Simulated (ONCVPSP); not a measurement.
## uranium (U): excitation energies, all-electron against ONCV

- Element: uranium
- Generator: ONCVPSP 4.0.1
- Type: optimised norm-conserving Vanderbilt (ONCV)
- Functional: LDA (Perdew-Wang 92)
- Relativity: scalar-relativistic
- Frozen core: [Xe] 4f14 5d10
- Valence charge: 14
- Reference configuration: 5f3 6s2 6p6 6d1.5 7s1.5
- Partial waves: 6s+7s: rc 2.75 bohr, ncon 4, nbas 7, qcut 4.4 1/bohr, 3 projectors, debl 3.5 Ha; 6p: rc 2.70 bohr, ncon 4, nbas 8, qcut 4.5 1/bohr, 1 projector; 6d: rc 4.00 bohr, ncon 4, nbas 9, qcut 4.6 1/bohr, 2 projectors, debl 3.3 Ha; 5f: rc 1.55 bohr, ncon 4, nbas 8, qcut 10.4 1/bohr, 1 projector
- Local potential: polynomial inside 1.50 bohr (lpopt 5, dvloc0 3 Ha)
- Core correction: Teter function, fcfact 1.75, rcfact 1.3

Energies are relative to the spin-unpolarised reference configuration 5f3 6s2 6p6 6d1.5 7s1.5; without spin polarisation the order of configurations can differ from experiment.

```tsv
valence configuration	charge	ΔE all-electron (eV)	error AE − PS (meV)
5f3 6s2 6p6 6d1 7s1	+1	5.942	-2.6
5f3 6s2 6p6 6d1 7s0	+2	18.281	-7.1
5f3 6s2 6p5 6d1 7s2	+1	26.780	-44
```

**Question.** What are ΔE and the potential's error for 5f3 6s2 6p6 6d1 7s2?

**Answer.** ΔE = -0.984 eV all-electron; the error (AE − PS) is -0.7 meV.

Note: no bound ghost flagged; GHOST(+) flagged for s at 110.5 eV.

The ONCVPSP run behind this needed 8.2 s of wall time on one thread (processor not recorded).
